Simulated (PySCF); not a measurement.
How methods differ on the ionisation energy of Th

Th [Rn] 6d2 7s2 (3F) → Th+ [Rn] 6d1 7s2 (2D), as a difference of total energies. All numbers are calculated (PySCF 2.14, the spin-free X2C one-electron Hamiltonian (Gaussian nucleus), in cc-pVDZ-X2C (9s8p6d4f1g, 100 functions)). Correlated levels: valence: [Xe] 4f14 5d10 frozen; valence and next inner shell: [Kr] 4d10 4f14 frozen. The calculations carry no spin-orbit coupling.

```tsv
method	ionisation energy (eV)
UHF	5.894
MP2 (valence)	6.424
SCS-MP2 (valence)	6.324
MP2 (valence and next inner shell)	6.354
SCS-MP2 (valence and next inner shell)	6.267
```

A first-order spin-orbit estimate (lowest level to lowest level, LS coupling) adds 0.045 eV.

Errors of the correlated levels include the incompleteness of this basis and the frozen core.

Which method comes closest to the reference value, and which is furthest?

The reference is 6.307 eV (measured; NIST Atomic Spectra Database, ionization energies). Closest: SCS-MP2 (valence and next inner shell) (error 0.004 eV); furthest: UHF (error -0.368 eV), both after the spin-orbit estimate.
